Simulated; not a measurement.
Reactions of `CB(Cl)OC(C)=O`.

Gas-phase electronic energies from the program, PBE0-D4/def2-TZVP geometries. CCSD(T)/CBS adds triple-zeta CCSD(T) − MP2 to the extrapolated MP2 energy (def2 sets, frozen cores). This one scheme is used for every species. Functionals use def2-TZVPP. B3LYP here is the variant with VWN-RPA as its local correlation; programs differ in this. Each species was taken in one conformer, which may not be the lowest.

| reaction | B3LYP-D4 (eV) | r2SCAN-D4 (eV) | CCSD(T)/CBS(def2) (eV) |
| --- | --- | --- | --- |
| `CB(Cl)OC(C)=O` + `O=C=N[SiH2]Cl` → `CB(Cl)N=C=O` + `CC(=O)O[SiH2]Cl` | 0.01 | -0.02 | 0.01 |
| `CB(Cl)OC(C)=O` + `[OH][Al]([F])[Cl]` → `C[O][Al]([F])[Cl]` + `CC(=O)OBCl` | 1.09 | 1.19 | 1.17 |
| `CB(Cl)OC(C)=O` + `C=CCCl` → `CB(Cl)Cl` + `C=CCOC(C)=O` | 0.31 | 0.26 | 0.30 |
| `CB(Cl)OC(C)=O` + `N[Si](F)(Cl)Cl` → `CB(N)Cl` + `CC(=O)O[Si](F)(Cl)Cl` | -0.46 | -0.46 | -0.46 |
| `CB(Cl)OC(C)=O` + `[SiH3]N[SiH3]` → `CB(Cl)N([SiH3])[SiH3]` + acetic acid | -0.10 | -0.11 | -0.13 |

Largest T1 diagnostic: 0.015, for `CB(Cl)N=C=O`.

Wall-clock times of runs on species here: PBE0-D4/def2-TZVP vibrational analysis (14 runs), 35 s to 5.3 min each. They ran on 2 to 4 threads of various AMD EPYC, Arm Neoverse and Intel Xeon processors (where recorded), plus one NVIDIA H100 GPU for 2 of the runs. Some shared hosts and GPUs; development build.
